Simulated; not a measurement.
All-electron atom: Ga V in [Ar] 3d9.

Calculated with a radial shooting solver on a logarithmic mesh with Libxc functionals: scalar-relativistic Kohn-Sham, BLYP, spin-polarised, spherical densities, point nucleus; open shells are filled with parallel spins first.

Energy parts (eV):
total: -52785.845
kinetic: 53689.509
electron-nucleus: -125624.953
Hartree: 21170.057
exchange-correlation: -2020.458

Orbitals (lengths in bohr, moments of r in powers of bohr; r(90%) holds 90 % of the orbital's charge):
orbital  occ.  eigenvalue (eV)  r(90%)
1s up       1        -10292.44  0.0868
1s down     1        -10292.44  0.0868
2s up       1        -1322.557   0.337
2s down     1        -1321.802   0.337
2p up       3        -1159.230   0.312
2p down     3        -1158.661   0.311
3s up       1        -206.4509   0.967
3s down     1        -205.0989   0.968
3p up       3        -157.0115    1.03
3p down     3        -155.6853    1.03
3d up       5         -76.2865    1.24
3d down     4         -74.9989    1.25
4s up       0         -51.6012    2.63
4s down     0         -51.2596    2.64
4p up       0         -40.8489    2.98
4p down     0         -40.5899    3.00

The highest occupied level is 3d down at -74.999 eV. For comparison, the ionisation energy in NIST's Atomic Spectra Database is 86.0 eV (semi-empirical). In exact Kohn-Sham theory the highest level is minus the ionisation energy, but local and semilocal functionals leave it too shallow, through self-interaction and a potential that decays too fast; potentials with the right tail come closer. Spin moment in Bohr magnetons: 1. Summed over all electrons, <r^2> = 10.80 bohr^2, which gives a Langevin (diamagnetic) susceptibility term of -8.55 x 10^-6 cm^3/mol.

Timing: the calculation behind this needed 0.23 s of wall time on one thread of Arm Neoverse N1. The host was shared, so the time is rough.
